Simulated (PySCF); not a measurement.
Here is a job for PySCF.
```python
from pyscf import gto, scf, dft, solvent

mol = gto.M(
    atom='''
C     1.47851571    0.68060766   -0.01630759
C    -0.04245140    0.78349808    0.00269481
S    -0.84017842   -0.83808993    0.00801552
H    -0.36088747    1.34165179    0.89662847
H    -0.38275106    1.34657790   -0.88002358
H     1.94944808    1.67086100   -0.01935725
H     1.82117664    0.13041291    0.85952564
H     1.79948264    0.13530081   -0.90334496
''',
    basis='6-31g*',
    charge=-1,
    verbose=4,
)

mf = dft.RKS(mol)
mf.xc = 'm062x'
mf = mf.PCM()
mf.with_solvent.method = 'IEF-PCM'
mf.with_solvent.eps = 46.826
mf.with_solvent.vdw_scale = 1.4
mf.kernel()
mf.analyze()
```

Problem. What is the computed HOMO energy (M062X/6-31G*, IEF-PCM(dimethylsulfoxide) in PySCF)?

Solution. -5.11 eV

Problem. Give the nuclear repulsion energy at the level M062X/6-31G*, IEF-PCM(dimethylsulfoxide).

Solution. 98.1913 Eh

Problem. Estimate the HOMO-LUMO gap that M062X/6-31G*, IEF-PCM(dimethylsulfoxide) returns for this input.

Solution. 9.28 eV

Problem. Roughly what does it cost on one core?

Solution. very roughly 14 core-seconds.
